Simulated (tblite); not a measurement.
Species: C5H7FSi.
Cartesian coordinates in Å at the GFN2-xTB level; atoms count from 1:
```
atom  x, y, z in Å
C1     2.1072    0.9272   -1.4015
C2     1.7528   -0.0002   -0.7329
C3     1.3135   -1.1133    0.0744
Si4   -0.4839   -0.8891    0.6655
C5    -1.6563    0.1655   -0.3691
C6    -1.1308    0.8798    0.8837
F7    -2.0866    1.1498    1.8355
H8     2.4331    1.7323   -1.9892
H9     1.3944   -2.0316   -0.5106
H10    1.9807   -1.2155    0.9330
H11   -1.0245   -1.9374    1.5127
H12   -2.7172   -0.0397   -0.3481
H13   -1.3488    0.5971   -1.3114
H14   -0.5343    1.7746    0.7360
```

Calculated harmonic vibrations of the isolated species, GFN2-xTB (tblite), most abundant isotopes, no scaling. Errors from tens to a few hundred cm⁻¹ against measured bands are possible. Modes of hydrogen on silicon can be 10 to 20 % off. One conformer, not necessarily the lowest.

Harmonic wavenumbers (cm⁻¹): 39.4, 76.7, 123.6, 181.0, 241.0, 288.9, 389.0, 395.3, 467.5, 586.4, 618.0, 638.2, 656.1, 680.0, 718.1, 772.2, 797.4, 890.0, 963.5, 1010.7, 1056.6, 1094.8, 1111.3, 1122.9, 1208.8, 1272.1, 1410.3, 1432.8, 2291.1, 2355.6, 2955.1, 2970.0, 3000.1, 3061.8, 3083.3, 3399.9.

A = 3847, B = 1311, C = 1138 MHz; mass 114.030 u (most abundant isotopes); point group C1, symmetry number 1.

Task: What is the zero-point energy?

Result: Half the sum of the wavenumbers: 21680 cm⁻¹ = 61.99 kcal/mol.

Task: What is S at 200 K and 1 bar for an ideal gas of classical rigid rotors and harmonic oscillators?

Result: Translation 38.15, rotation 27.23, vibration 15.66: S = 81.0 cal/(mol K).

Task: And Cp and H(200 K) − H(0)?

Result: Cp = 24.89 cal/(mol K), of which vibrations give 16.94 (their classical limit is 36 R = 71.5); H(200 K) − H(0) = 3.27 kcal/mol without the zero-point energy, 1.68 from vibrations.

Task: How do the functions run with temperature in this model?

Result: 
```csv
T (K),S (cal/(mol K)),Cp (cal/(mol K)),H − H(0) (kcal/mol),G − H(0) (kcal/mol),ln q(vib)
50,57.3,12.3,0.49,-2.37,0.54
100,67.1,16.4,1.21,-5.50,1.56
298.15,92.6,33.4,6.13,-21.47,5.74
373.15,100.7,39.0,8.86,-28.72,7.34
500,113.2,46.5,14.31,-42.31,10.01
750,134.1,56.1,27.24,-73.32,15.01
1000,151.1,62.3,42.10,-109.03,19.53
```

q(vib) and H(0) count from the zero-point level.

Task: Blend soft modes into free rotors: weight 1/[1 + (100 cm⁻¹/ν̃)⁴] for the oscillator and the rest for a rotor with moment μB/(μ + B), μ = h/(8π²ν), B = 10⁻⁴⁴ kg m². What vibrational entropy results?

Result: 14.26 cal/(mol K) in place of 15.66, which changes −T·S at 200 K by +0.28 kcal/mol.

Task: What must be added to the electronic energy to get the Gibbs energy at 200 K and 1 bar?

Result: ZPE + [H(200 K) − H(0)] − T·S = 61.99 + 3.27 − 16.21 = 49.05 kcal/mol.

Hindered rotation and anharmonicity are outside this model. Other conformers, if any are populated, would add a mixing term that is left out. The structure is chiral; the term R ln 2 for an equal mix with its mirror image is left out.

Cost: the GFN2-xTB harmonic vibrations run behind this (14 atoms in its input) took 0.41 s (wall time) on one thread of Arm Neoverse V1. The host was shared with other jobs, which can slow a run.
